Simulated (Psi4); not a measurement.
Input for Psi4:
```
memory 2 GB

molecule {
0 3
  O    -0.00000000   -0.00000000   -1.29850896
  Se    0.00000000    0.00000000    0.30553152
}

set basis 3-21g
set reference uks

energy('pbe0')
print_variables()
```

Task: Estimate the <S^2> that PBE0/3-21G run with Psi4 returns for this input.

Result: 2.003

Task: Predict the total energy from PBE0/3-21G.

Result: -2464.5616 Eh

Task: What is the computed nuclear repulsion energy (PBE0/3-21G)?

Result: 89.7335 Eh

Task: Give the number of basis functions at the level PBE0/3-21G.

Result: 32

These values belong to the state on which the SCF converged, which isn't shown to be the lowest.
